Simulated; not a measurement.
## Counterpoise correction, worked out

The pair of HBr (SMILES Br, atoms 1–2) and CH₂F₂ (SMILES FCF, atoms 3–7), both closed shells, in one local arrangement (a lower one may exist), relaxed at PBE0-D4/def2-TZVP:

```
7
angstrom
Br 0.3219 -0.3215 -3.2874
H -0.0763 -0.0319 -1.9524
F 0.4696 -1.0758 0.6893
C -0.0438 0.0935 1.1222
F -0.6191 0.7221 0.0628
H -0.8185 -0.1085 1.8657
H 0.7662 0.7221 1.4998
```

Basis: def2-TZVPPD; cores frozen in the correlated methods. Filled d shells of the heavier atoms are correlated. The def2 sets are not built for correlating such inner shells, so the correlated values are less sure here.

CCSD(T) total energies in eV:

| system | geometry | basis functions | energy |
| --- | --- | --- | --- |
| pair | pair | all | -76519.25997 |
| HBr | as in the pair | all (partner as ghosts) | -70023.37472 |
| CH₂F₂ | as in the pair | all (partner as ghosts) | -6495.80698 |
| HBr | as in the pair | its own | -70023.35348 |
| CH₂F₂ | as in the pair | its own | -6495.79784 |
| HBr | free (PBE0-D4 minimum) | its own | -70023.35388 |
| CH₂F₂ | free (PBE0-D4 minimum) | its own | -6495.79739 |

Task: Work out the interaction energy with and without the counterpoise correction, the superposition error, and the binding energy from the relaxed fragments.

Result: Without correction: -76519.25997 − (-70023.35348) − (-6495.79784) = -0.10865 eV.
With correction (each fragment in the whole basis): -76519.25997 − (-70023.37472) − (-6495.80698) = -0.07827 eV = -1.80 kcal/mol.
The superposition error is the difference, 0.03038 eV, 28 % of the uncorrected value: each fragment borrows its partner's functions.
Deformation from the free shapes: 0.00040 eV for HBr and -0.00045 eV for CH₂F₂ (a small negative value is possible, since the free shapes are minima of another method).
Binding energy from relaxed fragments: -0.07827 + 0.00040 + (-0.00045) = -0.07832 eV = -1.81 kcal/mol (electronic, without zero-point energy; negative means bound). For comparison, the corrected interaction energy by CCSD(T) at an estimated basis limit (MP2 extrapolated from triple and quadruple zeta, plus CCSD(T) − MP2 in triple zeta) is -0.091 eV; triple zeta with the correction binds less.

No T1 diagnostic of these runs exceeds 0.012.

For scale, one of the runs: CCSD(T)/def2-TZVPPD, 225 basis functions, launched by `dft run in.yaml --threads 4 --pin off --events-out ev --progress --plain --max-ram 9574MiB`. Time: 2.4 min of wall clock on 4 CPU threads of an Arm Neoverse V1; the host was shared. Peak host memory: 4 GiB.
